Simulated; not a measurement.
A set of 12 reactions (substitution), with CCSD(T)/CBS values in kJ/mol:

```csv
reaction,ΔE
`C=CC(=C)CC` + `CCCO` → `CCCOCC` + `C=CC=C`,41.1
`C=C(F)[SiH2]O` + H–F → `C=C(F)F` + `O[SiH3]`,66.0
`C=C(F)CS` + HCl → `C=C(F)CCl` + H₂S,16.8
`CC(C)CC(=O)O` + `[NH2][Al]([OH])[SiH3]` → `C[O][Al]([NH2])[SiH3]` + `CCCC(=O)O`,69.3
`ClC1C[SiH2][SiH2]1` + H–F → `FC1C[SiH2][SiH2]1` + HCl,39.5
`FC(F)N[SiH3]` + `OC(F)CF` → `FCC(F)OC(F)F` + `N[SiH3]`,11.2
`CCN[SiH3]` + `OB(O)[TeH]` → `CC[Te]B(O)O` + `N[SiH3]`,-46.9
`C[C@H]1[SiH2][C@@H]1Cl` + `OC[SeH]` → `C[Se]CO` + `ClC1C[SiH2]1`,-5.3
`CCC1=C[SiH2]1` + HBr → `BrC1=C[SiH2]1` + `CC`,23.5
`N=[CH][SnH3]` + `[OH][AlH2]` → `N=C[O][AlH2]` + `[SnH4]`,-1.4
`C=NC(N)(F)F` + `N[SiH3]` → `NC(F)(F)N[SiH3]` + `C=N`,-5.0
`ClC1CO1` + `O[SiH3]` → `[SiH3]OC1CO1` + HCl,-4.6
```

Program: an electronic-structure code. Geometries: PBE0-D4/def2-TZVP. ΔE: electronic, gas phase. CCSD(T)/CBS adds triple-zeta CCSD(T) − MP2 to the extrapolated MP2 energy (def2 sets, frozen cores). This one scheme is used for every species. Functionals use def2-TZVPP. B3LYP here is the variant with VWN-RPA as its local correlation; programs differ in this. Elements past krypton have def2 core potentials. For Br, Se, Sn, Te outer-core shells are correlated without core-valence functions, which leaves a few kJ/mol of doubt a bond. Scalar relativity is left out up to krypton. Each species was taken in one conformer, which may not be the lowest.

Problem. Give the mean, mean absolute and largest difference (level minus CCSD(T)/CBS, kJ/mol) for: PBE-D4, r2SCAN-D4, B3LYP-D4, ωB97X-V, PBE, r2SCAN, HF/def2-TZVPP, SCS-MP2/def2-TZVPP, CCSD/def2-TZVPP, CCSD(T)/def2-TZVPP, HF/def2-QZVPP, MP2/def2-QZVPP, SCS-MP2/def2-QZVPP, MP2/CBS(def2). (Best estimate.)

Solution. The program gave:
| level | mean | mean absolute | largest |
| --- | --- | --- | --- |
| PBE-D4 | -4.0 | 7.0 | -16.9 |
| r2SCAN-D4 | -5.3 | 7.2 | -20.7 |
| B3LYP-D4 | -5.3 | 7.3 | -15.2 |
| ωB97X-V | -5.2 | 7.2 | -20.0 |
| PBE | -5.3 | 9.5 | -22.7 |
| r2SCAN | -5.7 | 7.9 | -22.3 |
| HF/def2-TZVPP | -9.8 | 14.1 | -30.9 |
| SCS-MP2/def2-TZVPP | -2.1 | 2.4 | -8.6 |
| CCSD/def2-TZVPP | -3.1 | 4.6 | -10.9 |
| CCSD(T)/def2-TZVPP | -2.5 | 3.3 | -8.6 |
| HF/def2-QZVPP | -9.7 | 14.1 | -30.5 |
| MP2/def2-QZVPP | 2.2 | 4.2 | 12.2 |
| SCS-MP2/def2-QZVPP | -0.5 | 1.6 | -4.9 |
| MP2/CBS(def2) | 3.2 | 5.5 | 14.7 |

The largest T1 diagnostic in the set is 0.015, for `N=C[O][AlH2]` (customary mark 0.02).

CCSD(T)/CBS is a level of theory with its own doubt, and the functionals carry their triple-zeta basis error, so these figures describe this set and don't rank the functionals.

Wall times of runs on species here (2 to 18 atoms): PBE-D4/def2-TZVPP single point (42 runs), 0.2 to 12 s each on 2 to 4 threads, plus one NVIDIA H100 GPU for 6 of the runs; r2SCAN-D4/def2-TZVPP single point (42 runs), 0.45 to 18 s each on 2 to 4 threads, plus one NVIDIA H100 GPU for 6 of the runs; MP2/def2-QZVPP single point (33 runs), 4.3 to 74 s each on 2 to 4 threads, plus one NVIDIA H100 GPU for 6 of the runs; PBE0-D4/def2-TZVP vibrational analysis (29 runs), 1.2 s to 11 min each on 2 to 4 threads, plus one NVIDIA H100 GPU for one of the runs. They ran on various AMD EPYC, Arm Neoverse and Intel Xeon processors (where recorded). Some hosts and some GPUs were shared, and the program was a development build.
